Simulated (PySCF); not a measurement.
C7H11NSi2.
Atom-mapped SMILES: `[cH:1]1[cH:2][cH:3][c:4]([SiH:5]2[CH2:6][SiH2:7][CH2:8]2)[n:9][cH:10]1` (hydrogens: H11 on C1; H12 on C2; H13 on C3; H14 on Si5; H15, H16 on C6; H17, H18 on Si7; H19, H20 on C8; H21 on C10)

Level: PBE0/pcSseg-1 in PySCF, non-relativistic, on one gas-phase PBE0-D3(BJ)/def2-SVP geometry that isn't relaxed in the solvent. The solvent is an IEF-PCM continuum (cavity from Bondi-type radii × 1.2). Specific hydrogen bonds and non-electrostatic terms are outside this model.

Gas phase at PBE0/pcSseg-1: HOMO -7.20 eV, LUMO -1.12 eV, dipole 2.02 D.

Q: What does the continuum do to the energy, the frontier levels and the dipole at PBE0/pcSseg-1 in chloroform and acetone?

A: 
```
   solvent      ε  E(solvent) − E(gas) (kcal/mol)  polarisation term (kcal/mol)  distortion of the solute (kcal/mol)  HOMO (eV)  LUMO (eV)  dipole (D)
chloroform  4.711                           -3.33                         -3.77                                 0.44      -7.26      -1.10        2.61
   acetone  20.49                           -4.63                         -5.54                                 0.91      -7.30      -1.12        2.88
```

Polarisation term: ½ Σ q·V over the induced surface charges. Distortion: the rise of the solute's own energy as its density leaves the gas-phase optimum. From chloroform to acetone the lowering changes by a factor 1.39, Onsager's factor (ε − 1)/(2ε + 1) by 1.30 and ε itself by 4.3.

Q: Which radius a makes the point-dipole formula ΔE = −[(ε − 1)/(2ε + 1)]·μ²/a³ give the value in acetone, with the gas-phase dipole?

A: μ = 0.796 au and |ΔE| = 0.00738 Eh give a = 1.81 Å; the farthest nucleus lies 4.46 Å from the centroid of the nuclei, so such a sphere wouldn't even hold the nuclei. The formula assumes a rigid point dipole at the centre of a sphere.

Q: Which ESP-fitted charges (PBE0/pcSseg-1) respond most in acetone (means over atoms taken as equivalent)?

A: 
| atoms | environment | gas (e) | solvent (e) | change |
| --- | --- | --- | --- | --- |
| N9 | pyridine-type nitrogen | -0.722 | -0.826 | -0.104 |
| C10 | aromatic CH next to a ring nitrogen | +0.526 | +0.572 | +0.046 |
| C3 | aromatic CH carbon | -0.666 | -0.701 | -0.035 |
| C1 | aromatic CH carbon | -0.589 | -0.621 | -0.032 |
| C4 | substituted aromatic carbon | +0.582 | +0.614 | +0.032 |
| C2 | aromatic CH carbon | +0.312 | +0.340 | +0.028 |
| Si7 | SiH2 silicon | +0.570 | +0.596 | +0.026 |
| H13 | aromatic hydrogen | +0.243 | +0.268 | +0.025 |
| H11 | aromatic hydrogen | +0.207 | +0.230 | +0.023 |
| H12 | aromatic hydrogen | +0.075 | +0.089 | +0.014 |
| C6/C8 | sp3 carbon bound to silicon | -0.620 | -0.634 | -0.014 |
| H14 | Si–H hydrogen | -0.104 | -0.116 | -0.012 |

Conformer computed: `[cH:1]1[cH:2][cH:3][c:4]([SiH:5]2[CH2:6][SiH2:7][CH2:8]2)[n:9][cH:10]1`: C3–C4–Si5–C6 -13°.

Run times: 3 timed runs behind this (PBE0/pcSseg-1 NMR shielding; inputs of 21 atoms) took 56 to 59 s of wall time each, on one thread of Arm Neoverse V2. The hosts were shared with other jobs.
